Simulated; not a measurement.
Results of a calculation; reference values are marked as such.
Ac+, 88 electrons, occupied as [Rn] 7s1.5 7p0.5 (fractional occupations, a model configuration). Code: a radial shooting solver on a logarithmic mesh with Libxc functionals. Model: scalar-relativistic Kohn-Sham, PBE, spin-polarised, spherical densities, finite nucleus; open shells are filled with parallel spins first (spin-orbit coupling, left out, can overturn this in heavy ions); Fermi nuclear charge, rms radius 5.6697 fm.

X-ray form factor f0, the Fourier transform of the density (f0(0) = 88):

| sin(theta)/lambda (1/angstrom) | f0 (electrons) |
|---|---|
| 0.05 | 86.422 |
| 0.1 | 82.789 |
| 0.15 | 78.603 |
| 0.2 | 74.388 |
| 0.25 | 70.276 |
| 0.3 | 66.382 |
| 0.4 | 59.488 |
| 0.5 | 53.637 |
| 0.6 | 48.536 |
| 0.8 | 40.179 |
| 1 | 33.849 |
| 1.25 | 27.734 |
| 1.5 | 22.939 |
| 2 | 16.784 |

Timing: the run behind this needed 0.35 s on one thread (processor not recorded).
